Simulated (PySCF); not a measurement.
CH8InO2P, neutral, multiplicity 1. Atoms are numbered in the order given.

```xyz
13

In     0.1114     0.2645     0.4447
C      2.2090     0.7177     0.5710
H      2.7782    -0.2088     0.4098
H      2.4466     1.1184     1.5669
H      2.4879     1.4571    -0.1931
O     -0.6192    -1.6074     0.7681
H     -1.5441    -1.5421     1.0467
O     -1.4924     1.4913     0.5360
H     -1.2415     2.4246     0.5435
P     -0.3345    -1.0043    -2.0944
H      0.1924    -2.3183    -2.0186
H     -0.2132    -0.8451    -3.5102
H     -1.7070    -1.3587    -2.0791
```

Geometry optimised at r2SCAN-D4/def2-SVP. The def2 effective core potentials stand for the cores of In; spin–orbit coupling is left out. The values are those of a single conformer.

All values below come from PBE/def2-TZVP (PySCF).

ESP charges are fitted to the potential on shells at 1.4 to 2.0 van der Waals radii. Atomic charges (e):

```tsv
atom	Mulliken	ESP fit	Löwdin
In1	0.81	0.91	0.11
C2	-0.63	-0.85	-0.52
H3	0.15	0.23	0.13
H4	0.15	0.21	0.13
H5	0.14	0.18	0.13
O6	___	-0.77	-0.32
H7	___	0.39	0.15
O8	___	-0.78	-0.32
H9	___	0.35	0.15
P10	___	-0.06	0.28
H11	0.12	0.09	0.03
H12	0.08	0.03	0.01
H13	0.11	0.08	0.03
```

Problem. What belongs in the gaps? (Estimate from the structure and the level; the computed values follow.)

Solution. 
- O6, Mulliken: -0.67
- H7, Mulliken: 0.30
- O8, Mulliken: -0.62
- H9, Mulliken: 0.29
- P10, Mulliken: -0.22
